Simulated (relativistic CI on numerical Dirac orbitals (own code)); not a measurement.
# Hs LXX: sensitivity of the levels to the model

Base calculation: Dirac-Coulomb-Breit CI, orbitals from a KLI potential per configuration, a model potential for QED, unscaled Slater integrals.

Configurations in the expansion (outside the closed core [Ar] 3d10): 4s²4p⁶4d³, 4s²4p⁶4d²4f, 4s²4p⁵4d⁴, 4s4p⁶4d⁴, 4s4p⁶4d³4f, 4s²4p⁶4d4f5s, 4s²4p⁶4d²5s, 4s²4p⁶4d²5p, 4s²4p⁶4d²5d, 4s²4p⁵4d³5s, 4s²4p⁶4d4f², 4s²4p⁶4f³, 4s4p⁶4d4f³, 4s²4p⁶4f²5s, 4s²4p⁶4f²5p, 4s²4p⁶4d5s², 4s²4p⁶4f5s², 4s4p⁶4d4f5s², 4s²4p⁶5s²5p. Double excitations out of closed p, d and f shells are left out; levels of such configurations are missing from the list, as are those of other unlisted configurations, and high levels can miss mixing partners. These lack a partner that the ground configuration has and come out too high: 4s²4p⁶4d²5d, 4s²4p⁵4d³5s.

Variants: (1) Breit term removed; (2) QED terms removed. Shifts of the energy above 4s²4p⁶4d³ ²D3/2, in eV, for the lowest level and the first level of each name with at least 55 % of one term (blank where a level changes its place among those of its configuration and J or its character, or is not in the variant):

| Level | Base | Δ(1) | Δ(2) |
| --- | --- | --- | --- |
| 4s²4p⁶4d³ ²D3/2 | 0.000 | 0.000 | 0.000 |
| 4s²4p⁶4d³ ⁴F5/2 | 127.262 | +2.134 | -0.247 |
| 4s²4p⁶4d³ ⁴F7/2 | 260.321 | +4.326 | -0.493 |
| 4s²4p⁶4d³ ²H11/2 | 270.891 | +5.006 | -0.493 |
| 4s²4p⁶4d³ ²F7/2 | 276.242 | +4.517 | -0.491 |
| 4s²4p⁶4d²4f ⁴I°9/2 | 466.486 | +3.866 | +0.110 |
| 4s²4p⁵4d⁴ ²K°15/2 | 559.354 | +6.975 | +1.089 |

At this charge energies of transitions that change n are usually good to better than 1 %, and those within a shell (Δn = 0) to a few per cent.

Ionisation energy from the two ground configurations alone: base 5115.44 eV; Breit term removed 5121.42 eV. The NIST ASD value (theoretical) is 5110 eV.

LS names give the leading component of a level, which can be under half, so a name can repeat, a term be missing and a line seem to break the LS rules.

Run times: 3 timed runs behind this needed 0.99 to 1.2 s of wall time each, on one thread of Intel Xeon 6975P-C (Granite Rapids). The hosts were shared, so the times are rough.
